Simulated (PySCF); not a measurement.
Mean harmonic wavenumber (cm⁻¹) of eight silicon and germanium compounds: PBE-D3(BJ) beside r2SCAN-D4, computed with PySCF for isolated molecules in the bases named; differences from unrounded values. The eight are the first of their class met in an unordered collection, after screening for sound electronic states; none was chosen by its value. Each level has its own optimised geometry.

```json
[
 {"molecule": "C3H9FSi2, SMILES [SiH3][C@@]1([C@H]([SiH3])C1)F", "basis": "def2-SVP", "r2SCAN-D4": "1153", "PBE-D3(BJ)": "1121", "difference": "-31"},
 {"molecule": "C3H11NSi2, SMILES [SiH3][C@@H]1CCN1[SiH3]", "basis": "def2-SVP", "r2SCAN-D4": "1248", "PBE-D3(BJ)": "1216", "difference": "-32"},
 {"molecule": "C2H9FOSi2, SMILES C[SiH2]CO[SiH2]F", "basis": "def2-SVP", "r2SCAN-D4": "1193", "PBE-D3(BJ)": "1162", "difference": "-32"},
 {"molecule": "C4H8OSi, SMILES C[SiH]1CC(=O)C1", "basis": "def2-SVP", "r2SCAN-D4": "1311", "PBE-D3(BJ)": "1279", "difference": "-32"},
 {"molecule": "C3H6FNSi, SMILES F/C=C1/CN[SiH2]1", "basis": "def2-SVP", "r2SCAN-D4": "1247", "PBE-D3(BJ)": "1213", "difference": "-34"},
 {"molecule": "Si(OH)3(SiH3) (H6O3Si2), SMILES O[Si](O)(O)[SiH3]", "basis": "def2-SVP", "r2SCAN-D4": "1080", "PBE-D3(BJ)": "1055", "difference": "-25"},
 {"molecule": "Si(Cl)(F)2(SeH) (ClF2HSeSi), SMILES F[Si](F)(Cl)[SeH]", "basis": "def2-SVP", "r2SCAN-D4": "602", "PBE-D3(BJ)": "582", "difference": "-20"},
 {"molecule": "C3H9NSi2, SMILES [SiH3][C@@H]1N=C([SiH2]1)C", "basis": "def2-SVP", "r2SCAN-D4": "1193", "PBE-D3(BJ)": "1161", "difference": "-33"}
]
```

PBE-D3(BJ) lies below r2SCAN-D4 in 8 and above it in 0 of the eight; the mean signed difference is -30 and the largest -34 cm⁻¹.
